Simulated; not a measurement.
Problem. The mean radii <r> (bohr) of the occupied orbitals of an atom or ion are listed with their occupations. Method: Dirac Kohn-Sham, LDA (Slater exchange, VWN5 correlation), spin-unpolarised, spherical densities, finite nucleus; Fermi nuclear charge, rms radius of each element as measured or else 0.836 A^(1/3) + 0.57 fm; computed with a radial shooting solver on a logarithmic mesh with Libxc functionals.

orbital  occ.      <r>
1s1/2       2  0.01412
2s1/2       2  0.05851
2p1/2       2  0.04747
2p3/2       4  0.05742
3s1/2       2   0.1522
3p1/2       2   0.1431
3p3/2       4   0.1611
3d3/2       4   0.1390
3d5/2       6   0.1444
4s1/2       2   0.3319
4p1/2       2   0.3304
4p3/2       4   0.3667
4d3/2       4   0.3645
4d5/2       6   0.3755
4f5/2       6   0.3677
4f7/2       8   0.3732
5s1/2       2   0.6980
5p1/2       2   0.7282
5p3/2       4   0.8079
5d3/2       4   0.9137
5d5/2       6   0.9423
6s1/2       2    1.533
6p1/2       2    1.709
6p3/2       4    1.929
7s1/2       2    3.709
6d3/2       1    2.796

Name the element and its charge. Open shells, if any, fill j = l - 1/2 first.

Solution. Z = 90, thorium, charge +1: Th+ in [Rn] 6d1 7s2. The 1s radius gives Z: for a bare nucleus <r> = (2 gamma + 1)/(2Z) with gamma = sqrt(1 - (Z/c)^2), 0.01393 bohr for Z = 90, and screening makes it slightly larger (0.01412 here). The occupations add up to 89, and the charge is Z minus that.

The run behind this took 0.26 s on one thread (processor not recorded).
